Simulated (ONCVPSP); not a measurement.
Building the ONCV potential for Po (Z = 84) (LDA (Perdew-Zunger), scalar-relativistic).

* Element: Po (Z = 84)
* Generator: ONCVPSP 4.0.1
* Type: optimised norm-conserving Vanderbilt (ONCV)
* Functional: LDA (Perdew-Zunger)
* Relativity: scalar-relativistic
* Frozen core: [Kr] 4d10 4f14
* Valence charge: 24
* Reference configuration: 5s2 5p6 5d10 6s2 6p2 (charge +2)
* Partial waves: 5s+6s: rc 1.20 bohr, ncon 4, nbas 7, qcut 7.8 1/bohr, 2 projectors; 5p+6p: rc 1.80 bohr, ncon 4, nbas 7, qcut 6.5 1/bohr, 2 projectors; 5d: rc 1.20 bohr, ncon 4, nbas 8, qcut 15.1 1/bohr, local
* Local potential: the d channel
* Core correction: polynomial model core, fcfact 0.5

Calculated quality:

- Cutoffs needed: 53 Ha and 97 Ha (the cutoffs (Ha) at which the residual kinetic energy of the hardest occupied pseudo-wave falls to 1 and 0.1 mHa per electron)
- Ghost test: no bound ghost flagged; no localised positive-energy state flagged
- Largest excitation error: -177 meV (all-electron minus pseudo) for 5s2 5p5 5d10 6s2 6p4, out of 4 test configurations
- rms error of d²Exc/dni dnj: 5.52 mHa without and 0.77 mHa with the model core

Generation and tests took about 5.1 s on one core of a shared server CPU.
